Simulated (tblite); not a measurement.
A geometry optimisation, step by step.

Species: C2H9BrOSi2.
SMILES with atom numbers: `[SiH3:1][O:2][CH2:3][C@H:4]([SiH3:5])[Br:6]` (hydrogens: H7, H8, H9 on Si1; H10, H11 on C3; H12 on C4; H13, H14, H15 on Si5)

Computed with GFN2-xTB (tblite), gas phase: L-BFGS steps from a force-field or distance-geometry start until the largest atomic force falls under 0.01 eV/Å. 5 of its 102 geometries are shown.

Step 0: E = -558.4300 eV, largest atomic force 2.028 eV/Å
```
atom  x, y, z in Å  |  force x, y, z in eV/Å
Si1     2.863    0.079    0.559   -0.352   0.255   0.161
O2      1.264    0.532    0.786    0.914  -0.740  -0.562
C3      0.259   -0.152    0.059   -0.410   0.868   0.581
C4     -1.097    0.542    0.312    1.285   0.310   0.493
Si5    -2.593   -0.422   -0.202   -1.577  -0.927  -0.875
Br6    -1.127    2.262   -0.646    0.010  -0.084   0.039
H7      3.738    0.894    1.430   -0.610  -0.141  -0.185
H8      3.214    0.291   -0.861   -0.104  -0.069   0.209
H9      3.000   -1.360    0.889   -0.085   0.273  -0.082
H10     0.482   -0.151   -1.014   -0.002   0.009   0.051
H11     0.210   -1.193    0.398   -0.089   0.004   0.026
H12    -1.178    0.822    1.376    0.243  -0.070  -0.309
H13    -3.857    0.320    0.075    0.583  -0.109  -0.080
H14    -2.523   -0.755   -1.659    0.058   0.240   0.532
H15    -2.657   -1.699    0.533    0.136   0.182   0.000
```

Step 25: E = -558.6642 eV, largest atomic force 0.068 eV/Å
```
atom  x, y, z in Å  |  force x, y, z in eV/Å
Si1     2.871    0.067    0.520   -0.021   0.004  -0.004
O2      1.298    0.437    0.674    0.008   0.027   0.024
C3      0.217   -0.177    0.050    0.054   0.002   0.014
C4     -1.072    0.546    0.350    0.044   0.015   0.000
Si5    -2.609   -0.435   -0.207   -0.046  -0.037  -0.034
Br6    -1.109    2.256   -0.611    0.000   0.005   0.019
H7      3.424    1.008    1.476   -0.009   0.012  -0.007
H8      3.309    0.258   -0.864    0.018   0.008  -0.008
H9      3.088   -1.341    0.872    0.016  -0.007   0.011
H10     0.382   -0.221   -1.034   -0.010  -0.053   0.003
H11     0.125   -1.209    0.421    0.016  -0.023  -0.040
H12    -1.091    0.815    1.405   -0.014   0.021   0.023
H13    -3.781    0.384    0.081    0.007   0.007  -0.007
H14    -2.444   -0.686   -1.637   -0.040   0.016  -0.010
H15    -2.613   -1.694    0.540   -0.023   0.003   0.015
```

Step 50: E = -558.6717 eV, largest atomic force 0.035 eV/Å
```
atom  x, y, z in Å  |  force x, y, z in eV/Å
Si1     2.888    0.102    0.519   -0.007  -0.003   0.001
O2      1.300    0.411    0.644    0.002  -0.010   0.006
C3      0.227   -0.233    0.040    0.005   0.001   0.005
C4     -1.061    0.494    0.346    0.010   0.033  -0.008
Si5    -2.643   -0.414   -0.218   -0.010  -0.010  -0.006
Br6    -1.056    2.232   -0.571    0.001  -0.012  -0.002
H7      3.377    1.091    1.460    0.009   0.019   0.002
H8      3.356    0.280   -0.857   -0.012  -0.002  -0.002
H9      3.163   -1.283    0.918    0.006  -0.007  -0.002
H10     0.381   -0.299   -1.045   -0.008  -0.003   0.004
H11     0.147   -1.260    0.427    0.007  -0.007  -0.002
H12    -1.080    0.746    1.407    0.000  -0.003   0.007
H13    -3.763    0.464    0.103   -0.001  -0.007  -0.003
H14    -2.533   -0.646   -1.656    0.002   0.012   0.007
H15    -2.706   -1.677    0.520   -0.005   0.001  -0.005
```

Step 76: E = -558.6737 eV, largest atomic force 0.027 eV/Å
```
atom  x, y, z in Å  |  force x, y, z in eV/Å
Si1     2.889    0.112    0.513   -0.014   0.016   0.016
O2      1.297    0.365    0.697   -0.005  -0.010  -0.016
C3      0.224   -0.264    0.074    0.004  -0.001   0.004
C4     -1.059    0.484    0.355    0.015  -0.012   0.004
Si5    -2.646   -0.399   -0.238    0.001   0.000  -0.005
Br6    -1.019    2.216   -0.569    0.010   0.001   0.001
H7      3.382    1.151    1.400   -0.007  -0.009  -0.009
H8      3.282    0.268   -0.889    0.001   0.002  -0.009
H9      3.243   -1.248    0.936   -0.007  -0.002  -0.005
H10     0.396   -0.335   -1.008   -0.006  -0.001   0.022
H11     0.122   -1.290    0.462    0.006   0.018   0.000
H12    -1.094    0.738    1.415    0.002   0.000   0.000
H13    -3.760    0.477    0.110   -0.004   0.000  -0.004
H14    -2.534   -0.581   -1.683    0.002   0.002   0.002
H15    -2.725   -1.684    0.458    0.002  -0.003   0.000
```

Step 101: E = -558.6750 eV, largest atomic force 0.007 eV/Å
```
atom  x, y, z in Å  |  force x, y, z in eV/Å
Si1     2.884    0.129    0.486    0.005  -0.001  -0.002
O2      1.295    0.359    0.719    0.003   0.003   0.004
C3      0.218   -0.290    0.128   -0.002   0.000   0.001
C4     -1.061    0.473    0.379   -0.006   0.003  -0.002
Si5    -2.640   -0.387   -0.265    0.000  -0.002   0.001
Br6    -0.968    2.204   -0.544    0.002  -0.001  -0.001
H7      3.389    1.178    1.352   -0.002  -0.002  -0.001
H8      3.231    0.281   -0.929   -0.002   0.002   0.003
H9      3.265   -1.226    0.903    0.002   0.001  -0.002
H10     0.384   -0.410   -0.951    0.000   0.002  -0.004
H11     0.113   -1.297    0.560    0.000  -0.007   0.000
H12    -1.119    0.730    1.437   -0.001  -0.001   0.000
H13    -3.759    0.483    0.081    0.002   0.001  -0.002
H14    -2.500   -0.531   -1.712    0.001  -0.001   0.001
H15    -2.736   -1.690    0.393   -0.001   0.002   0.002
```

Question: Summarise the path.

Answer: The energy falls by 5.65 kcal/mol from step 0 to step 101; nine tenths of that is first reached at step 13. It falls at every step. The largest force goes from 2.028 to 0.007 eV/Å. Among the bonds C4–Si5 changes most, from 1.853 to 1.910 Å; the atoms move by 0.214 Å rms after alignment.

The cost below is that of the whole relaxation. On Arm Neoverse N1, one thread (shared host), this took 1.2 s of wall time.
